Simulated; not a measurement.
The astatine ion At3+, configuration [Hg] 6p1 6d1 (not the ground configuration).

Calculated with a radial shooting solver on a logarithmic mesh with Libxc functionals: Dirac Kohn-Sham, PBE, spin-unpolarised, spherical densities, point nucleus; open shells are shared between the two j in proportion to 2j + 1.

Energy parts (eV):
total: -623819.89
kinetic: 736857.02
electron-nucleus: -1584981.49
Hartree: 235587.02
exchange-correlation: -11282.44

Orbitals (lengths in bohr, moments of r in powers of bohr):
orbital      occ.  eigenvalue (eV)       <r^4>      <r>
1s1/2           2        -95792.23   2.949e-07  0.01528
2s1/2           2        -17376.32  0.00004160  0.06355
2p1/2           2        -16707.94  0.00002434  0.05196
2p3/2           4        -14107.13  0.00004102  0.06126
3s1/2           2        -4264.037    0.001493   0.1652
3p1/2           2        -3962.117    0.001286   0.1559
3p3/2           4        -3375.786    0.001886   0.1728
3d3/2           4        -2885.898    0.001222   0.1498
3d5/2           6        -2762.655    0.001368   0.1549
4s1/2           2        -1029.647     0.03191   0.3630
4p1/2           2        -897.3001     0.03330   0.3632
4p3/2           4        -750.8705     0.04773   0.3983
4d3/2           4        -536.8393     0.05334   0.4000
4d5/2           6        -509.5427     0.05922   0.4110
4f5/2           6        -230.6692     0.07877   0.4148
4f7/2           8        -224.1734     0.08320   0.4207
5s1/2           2        -218.9577      0.6908   0.7890
5p1/2           2        -171.7131      0.8926   0.8343
5p3/2           4        -141.8514       1.318   0.9192
5d3/2           4         -74.5913       2.928    1.091
5d5/2           6         -70.6108       3.321    1.126
6s1/2           2         -49.2786       20.12    1.833
6p1/2    0.333333         -37.2530       34.11    2.078
6p3/2    0.666667         -32.8612       49.72    2.289
6d3/2         0.4         -18.9110       180.7    3.140
6d5/2         0.6         -18.4740       197.3    3.213

The highest occupied level is 6d5/2 at -18.474 eV. Summed over all electrons, <r^2> = 51.99 bohr^2, which gives a Langevin (diamagnetic) susceptibility term of -41.2 x 10^-6 cm^3/mol. The density falls to 0.001 e/bohr^3 at r = 4.22 bohr.

The calculation behind this needed 0.28 s of wall time on one thread (processor not recorded).
